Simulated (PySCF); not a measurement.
## A series of derivatives of vinylsilane

Parent skeleton `[CH2:1]=[CH:2][SiH3:3]`; one hydrogen on atom 3 is replaced by X. Hydrogens on one atom are averaged.

All values are calculated (PySCF 2.14.0 with density-fitted response routines): shieldings: GIAO PBE0/pcSseg-1, geometry: GFN2-xTB. Single conformer, no solvent, no relativistic terms, equivalent nuclei averaged.

Chemical shifts δ = σref − σ; 13C, 29Si, 1H vs TMS, all at this level.

Parent (X = H): C1 144.1, C2 138.0, Si3 -72.0, H(C1) 6.35, H(C2) 6.41, H(Si3) 4.18 ppm. Effects are Δδ = δ(X) − δ(H), positive for deshielding.

Question: Order these by the shift of Si3, most shielded first.
A. X = isopropenyl
B. X = CONH2
C. X = CH2F
D. X = COOH
E. X = CHO
F. X = SH

Answer: D (+1.1 ppm), B (+12.1 ppm), E (+20.6 ppm), C (+24.8 ppm), A (+34.5 ppm), F (+39.6 ppm).

Question: Order these by the shift of C1, most shielded first.
A. X = OH
B. X = NH2
C. X = CONH2
D. X = CHO

Answer: A (-3.7 ppm), B (-0.3 ppm), C (+1.7 ppm), D (+4.1 ppm).

Cost: 10 timed runs behind this (PBE0/pcSseg-1 NMR shielding; inputs of 9 to 16 atoms) took 3.5 to 33 s of wall time each (median 15 s), on one thread of Intel Xeon 6975P-C or Intel Xeon Platinum 8259CL (where recorded). Some hosts were shared with other jobs.
